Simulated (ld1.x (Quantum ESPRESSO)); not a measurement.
**Pseudopotential generation for Yb: PAW, PBEsol, scalar-relativistic.**

The input file (ld1.x (Quantum ESPRESSO) 7.5):

```
&input
   title='Yb', zed=70., rel=1, dft='PBESOL', iswitch=3,
   config='[Xe] 4f13 5d1 6s1.75 6p0.25',
   nld=3, rlderiv=3.15, eminld=-6.0, emaxld=5.0, deld=0.02
 /
 &inputp
   pseudotype=3, lpaw=.true., tm=.true., lloc=-1, rcloc=2.45,
   nlcc=.true., rcore=0.90,
   which_augfun='BESSEL', rmatch_augfun=1.70,
   file_pseudopw='Yb.UPF', file_wfcaegen='ae.wfc', file_wfcncgen='nc.wfc', file_beta='beta', file_chi='chi', file_wfcusgen='us.wfc'
 /
6
5S  1  0   2.00   0.00  1.60  1.90  0.0
6S  2  0   1.75   0.00  1.60  1.90  0.0
5P  2  1   6.00   0.00  2.05  2.50  0.0
6P  3  1   0.25   0.00  2.05  2.50  0.0
5D  3  2   1.00   0.00  2.45  2.90  0.0
5D  3  2   0.00   2.15  2.45  2.90  0.0
 &test
   configts(1)='5s2 5p6 5d1 6s1.75 6p0.25'
 /
```

Command:

```bash
ld1.x < Yb.in > Yb.out
```

Resulting log (shortened: banner, matrices, multipoles, cross overlaps and the repeated all-electron block are left out):

```
Program LD1 v.7.5
     --------------------------- All-electron run ----------------------------

     Yb
     scalar relativistic calculation

     atomic number is 70.00
     dft =PBESOL   lsd =0 sic =0 latt =0  beta=0.20 tr2=1.0E-14
     Exchange-correlation= PBESOL
                           (   1   4  10   8   0   0   0)
     mesh =1269 r(mesh) =  99.63413 a.u. xmin = -7.00 dx = 0.01250
     1 Ry =  13.60569312 eV, c = 137.03599908

     n l     nl                  e(Ry)          e(Ha)          e(eV)
     1 0     1S 1( 2.00)     -4500.2736     -2250.1368    -61229.3420
     2 0     2S 1( 2.00)      -762.9537      -381.4769    -10380.5144
     2 1     2P 1( 6.00)      -672.5160      -336.2580     -9150.0469
     3 0     3S 1( 2.00)      -172.4418       -86.2209     -2346.1901
     3 1     3P 1( 6.00)      -145.1864       -72.5932     -1975.3618
     4 0     4S 1( 2.00)       -34.3822       -17.1911      -467.7941
     4 1     4P 1( 6.00)       -25.4269       -12.7134      -345.9503
     3 2     3D 1(10.00)      -112.0001       -56.0000     -1523.8387
     5 0     5S 1( 2.00)        -4.3911        -2.1955       -59.7438
     5 1     5P 1( 6.00)        -2.3087        -1.1544       -31.4121
     4 2     4D 1(10.00)       -13.6442        -6.8221      -185.6390
     4 3     4F 1(13.00)        -0.7360        -0.3680       -10.0142
     5 2     5D 1( 1.00)        -0.1591        -0.0796        -2.1650
     6 0     6S 1( 1.75)        -0.3538        -0.1769        -4.8140
     6 1     6P 1( 0.25)        -0.1098        -0.0549        -1.4935

     final scf error:  7.0E-15 reached in  39 iterations

     Etot =  -28110.443661 Ry,  -14055.221830 Ha, -382462.069997 eV

     Ekin =   30636.148410 Ry,   15318.074205 Ha,  416826.033742 eV
     Encl =  -69175.172690 Ry,  -34587.586345 Ha, -941176.171346 eV
     Eh   =   11004.558124 Ry,    5502.279062 Ha,  149724.640790 eV
     Exc  =    -575.977505 Ry,    -287.988753 Ha,   -7836.573182 eV

     normalization and overlap integrals

     s(1S/1S) =  1.000000  <r> =   0.0197  <r2> =    0.0005  r(max) =   0.0123
     s(2S/2S) =  1.000000  <r> =   0.0834  <r2> =    0.0082  r(max) =   0.0708
     s(2P/2P) =  1.000000  <r> =   0.0742  <r2> =    0.0067  r(max) =   0.0572
     s(3S/3S) =  1.000000  <r> =   0.2168  <r2> =    0.0537  r(max) =   0.1997
     s(3P/3P) =  1.000000  <r> =   0.2163  <r2> =    0.0542  r(max) =   0.1972
     s(4S/4S) =  1.000000  <r> =   0.4876  <r2> =    0.2685  r(max) =   0.4557
     s(4P/4P) =  1.000000  <r> =   0.5178  <r2> =    0.3051  r(max) =   0.4790
     s(3D/3D) =  1.000000  <r> =   0.1961  <r2> =    0.0451  r(max) =   0.1595
     s(5S/5S) =  1.000000  <r> =   1.1917  <r2> =    1.5998  r(max) =   1.0661
     s(5P/5P) =  1.000000  <r> =   1.4153  <r2> =    2.2834  r(max) =   1.2080
     s(4D/4D) =  1.000000  <r> =   0.5586  <r2> =    0.3623  r(max) =   0.4912
     s(4F/4F) =  1.000000  <r> =   0.7407  <r2> =    0.7306  r(max) =   0.4790
     s(5D/5D) =  1.000000  <r> =   2.8386  <r2> =   10.2313  r(max) =   1.8478
     s(6S/6S) =  1.000000  <r> =   3.6585  <r2> =   15.2508  r(max) =   3.0849
     s(6P/6P) =  1.000000  <r> =   5.3062  <r2> =   32.7289  r(max) =   4.2695

     ------------------------ End of All-electron run ------------------------

     --------------------- Generating PAW atomic setup --------------------

      Generating local potential from pseudized AE potential:
      Matching radius rcloc =   2.4500

      Local pseudo, rcloc= 2.463 Estimated cut-off energy=     4.08 Ry

      Computing core charge for nlcc:

       r > 0.91 : true rho core
       r < 0.91 : rho core = a sin(br)/r    a=  32.28  b=   2.90

      Integrated core pseudo-charge :  14.87
      Wfc-us  5S rcutus= 1.918  Estimated cut-off energy=    14.97 Ry
      Wfc-us  6S rcutus= 1.918  Estimated cut-off energy=    30.14 Ry
      Wfc-us  5P rcutus= 2.526  Estimated cut-off energy=    13.63 Ry
      Wfc-us  6P rcutus= 2.526  Estimated cut-off energy=    25.57 Ry
      Wfc-us  5D rcutus= 2.934  Estimated cut-off energy=    13.27 Ry
      Wfc-us  5D rcutus= 2.934  Estimated cut-off energy=    12.18 Ry

     Required augmentation: BESSEL   radius:    1.700000
     Suggested rho cutoff for augmentation:  33.78 Ry

     Estimated PAW energy = -641.734666 Ryd

     ------------------- End of pseudopotential generation -------------------

     Computing logarithmic derivative in   3.14330
     Computing logarithmic derivative in   3.14330
     Computing the partial wave expansion
     R is outside the sphere for l=    0 j= 0.00
     R is outside the sphere for l=    0 j= 0.00
     R is outside the sphere for l=    1 j= 0.00
     R is outside the sphere for l=    1 j= 0.00
     R is outside the sphere for l=    2 j= 0.00
     R is outside the sphere for l=    2 j= 0.00

     ---------------------- Testing the pseudopotential ----------------------

     Yb
     scalar relativistic calculation

     atomic number is 70.00   valence charge is 11.00
     dft = SLA  PW   PSX  PSC   lsd =0 sic =0 latt =0  beta=0.20 tr2=1.0E-14
     mesh =1269 r(mesh) =  99.63413 xmin = -7.00 dx = 0.01250

     n l     nl             e AE (Ry)        e PS (Ry)    De AE-PS (Ry)
     1 0     5S   1( 2.00)       -4.39109       -4.39104       -0.00005
     2 1     5P   1( 6.00)       -2.30874       -2.30870       -0.00004
     3 2     5D   1( 1.00)       -0.15912       -0.15911       -0.00001
     2 0     6S   1( 1.75)       -0.35382       -0.35382       -0.00001
     3 1     6P   1( 0.25)       -0.10977       -0.10977       -0.00000

     eps = 4.0E-15  iter = 10

     Etot =  -28110.443661 Ry,  -14055.221830 Ha, -382462.069997 eV
     Etotps =  -641.734664 Ry,    -320.867332 Ha,   -8731.244905 eV

     Ekin =     172.120531 Ry,      86.060265 Ha,    2341.819123 eV
     Encl =    -299.003067 Ry,    -149.501534 Ha,   -4068.143977 eV
     Ehrt =      61.125543 Ry,      30.562771 Ha,     831.655375 eV
     Ecxc =    -575.977670 Ry,    -287.988835 Ha,   -7836.575426 eV
     (Ecc =     -31.703134 Ry,     -15.851567 Ha,    -431.343111 eV)

     ---------------------- End of pseudopotential test ----------------------
```

Generation and configuration tests took about 3.2 s on one core of a shared server CPU.

Transferability test of the new file with ld1.x, input:

```
&input
   title='Yb', zed=70., rel=1, dft='PBESOL', iswitch=2,
   config='[Xe] 4f13 5d1 6s1.75 6p0.25'
 /
 &test
   file_pseudo='Yb.UPF', nconf=8,
   configts(1)='5s2 5p6 5d1 6s1.75 6p0.25',
   configts(2)='5s2 5p6 5d1 6s2 6p0',
   configts(3)='5s2 5p6 5d1 6s1 6p0',
   configts(4)='5s2 5p6 5d1 6s0 6p0',
   configts(5)='5s2 5p6 5d1 6s1.5 6p0',
   configts(6)='5s1 5p6 5d1 6s2 6p0',
   configts(7)='5s2 5p6 5d0 6s2 6p0',
   configts(8)='5s2 5p6 5d1 6s0 6p1'
 /
```

```bash
ld1.x < Yb.test.in > Yb.test.out
```

Pseudopotential blocks of its output, shortened (energy terms left out):

```
     ---------------------- Testing the pseudopotential ----------------------

     n l     nl             e AE (Ry)        e PS (Ry)    De AE-PS (Ry)
     1 0     5S   1( 2.00)       -4.39109       -4.39104       -0.00005
     2 1     5P   1( 6.00)       -2.30874       -2.30870       -0.00004
     3 2     5D   1( 1.00)       -0.15912       -0.15911       -0.00001
     2 0     6S   1( 1.75)       -0.35382       -0.35382       -0.00001
     3 1     6P   1( 0.25)       -0.10977       -0.10977       -0.00000

     eps = 3.0E-15  iter = 35

     Etot =  -28110.443660 Ry,  -14055.221830 Ha, -382462.069996 eV
     Etotps =  -641.734663 Ry,    -320.867332 Ha,   -8731.244898 eV

     ---------------------- End of pseudopotential test ----------------------

          ---------------------- Testing the pseudopotential ----------------------

     n l     nl             e AE (Ry)        e PS (Ry)    De AE-PS (Ry)
     1 0     5S   1( 2.00)       -4.36341       -4.36451        0.00110
     2 1     5P   1( 6.00)       -2.28125       -2.28154        0.00029
     3 2     5D   1( 1.00)       -0.13816       -0.13812       -0.00004
     2 0     6S   1( 2.00)       -0.33745       -0.33761        0.00015
     3 1     6P   1( 0.00)       -0.09670       -0.09631       -0.00039

     eps = 6.0E-15  iter = 14

     Etot =  -28110.504244 Ry,  -14055.252122 Ha, -382462.894282 eV
     Etotps =  -641.795325 Ry,    -320.897663 Ha,   -8732.070241 eV
     dEtot_ae =      -0.060584 Ry
     dEtot_ps =      -0.060662 Ry,   Delta E=       0.000078 Ry

     ---------------------- End of pseudopotential test ----------------------

          ---------------------- Testing the pseudopotential ----------------------

     n l     nl             e AE (Ry)        e PS (Ry)    De AE-PS (Ry)
     1 0     5S   1( 2.00)       -4.85544       -4.85612        0.00068
     2 1     5P   1( 6.00)       -2.77314       -2.77401        0.00087
     3 2     5D   1( 1.00)       -0.58709       -0.58748        0.00039
     2 0     6S   1( 1.00)       -0.74149       -0.74156        0.00007
     3 1     6P   1( 0.00)       -0.43714       -0.43788        0.00074

     eps = 8.4E-16  iter = 19

     Etot =  -28109.969174 Ry,  -14054.984587 Ha, -382455.614282 eV
     Etotps =  -641.259948 Ry,    -320.629974 Ha,   -8724.786062 eV
     dEtot_ae =       0.474486 Ry
     dEtot_ps =       0.474716 Ry,   Delta E=      -0.000230 Ry

     ---------------------- End of pseudopotential test ----------------------

          ---------------------- Testing the pseudopotential ----------------------

     n l     nl             e AE (Ry)        e PS (Ry)    De AE-PS (Ry)
     1 0     5S   1( 2.00)       -5.43621       -5.44113        0.00492
     2 1     5P   1( 6.00)       -3.35083       -3.35579        0.00496
     3 2     5D   1( 1.00)       -1.10590       -1.10825        0.00235
     2 0     6S   1( 0.00)       -1.18273       -1.18381        0.00109
     3 1     6P   1( 0.00)       -0.81589       -0.82174        0.00585  !

     eps = 9.7E-15  iter = 19

     Etot =  -28109.010223 Ry,  -14054.505111 Ha, -382442.567079 eV
     Etotps =  -640.300343 Ry,    -320.150172 Ha,   -8711.729977 eV
     dEtot_ae =       1.433438 Ry
     dEtot_ps =       1.434320 Ry,   Delta E=      -0.000882 Ry

     ---------------------- End of pseudopotential test ----------------------

          ---------------------- Testing the pseudopotential ----------------------

     n l     nl             e AE (Ry)        e PS (Ry)    De AE-PS (Ry)
     1 0     5S   1( 2.00)       -4.59645       -4.59709        0.00064
     2 1     5P   1( 6.00)       -2.51451       -2.51487        0.00036
     3 2     5D   1( 1.00)       -0.35208       -0.35219        0.00011
     2 0     6S   1( 1.50)       -0.53317       -0.53329        0.00012
     3 1     6P   1( 0.00)       -0.26004       -0.25997       -0.00007

     eps = 4.6E-15  iter = 12

     Etot =  -28110.287312 Ry,  -14055.143656 Ha, -382459.942760 eV
     Etotps =  -641.578244 Ry,    -320.789122 Ha,   -8729.116706 eV
     dEtot_ae =       0.156349 Ry
     dEtot_ps =       0.156419 Ry,   Delta E=      -0.000070 Ry

     ---------------------- End of pseudopotential test ----------------------
```

The test run then stopped with an error in new_paw_hamiltonian: “negative rho”.
